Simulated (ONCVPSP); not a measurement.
Al (Z = 13): ONCV pseudisation with PBE, scalar-relativistic reference atom.

aluminium (Al), optimised norm-conserving Vanderbilt (ONCV), made with ONCVPSP 4.0.1 (PBE, scalar-relativistic). Core [Ne], reference 3s2 3p1. Waves: 3s: rc 0.75 bohr, ncon 5, nbas 9, qcut 8 1/bohr, 1 projector; 3p: rc 2.10 bohr, ncon 4, nbas 8, qcut 3.7 1/bohr, 1 projector; d scattering state at 0.21 Ha: rc 2.05 bohr, ncon 4, nbas 8, qcut 5.4 1/bohr, 2 projectors, debl 3 Ha. Local part: polynomial inside 0.55 bohr (lpopt 4, dvloc0 2 Ha). Core correction: Teter function, fcfact 4.75, rcfact 1.1.

All-electron outer shells of the reference configuration (PBE, scalar-relativistic, ld1.x):

```json
{"shell": "2s", "level (eV)": "-108.17", "outermost node (bohr)": "0.16", "outermost maximum (bohr)": "0.50"}
{"shell": "2p", "level (eV)": "-69.64", "outermost node (bohr)": "–", "outermost maximum (bohr)": "0.43"}
{"shell": "3s", "level (eV)": "-7.75", "outermost node (bohr)": "0.80", "outermost maximum (bohr)": "2.09"}
{"shell": "3p", "level (eV)": "-2.71", "outermost node (bohr)": "0.82", "outermost maximum (bohr)": "2.64"}
```

Problem. Does the generator finish with these settings?

Solution. No. ONCVPSP 4.0.1 stopped with "oncvpsp: lschvkbb ERROR 1 0 100": the bound-state solver with the separable projectors failed. The 3s radius of 0.75 bohr lies inside the outermost node of the all-electron wave at 0.80 bohr.

Time and hardware: the ONCVPSP run behind this lasted 1.6 s of wall time on one thread (processor not recorded).
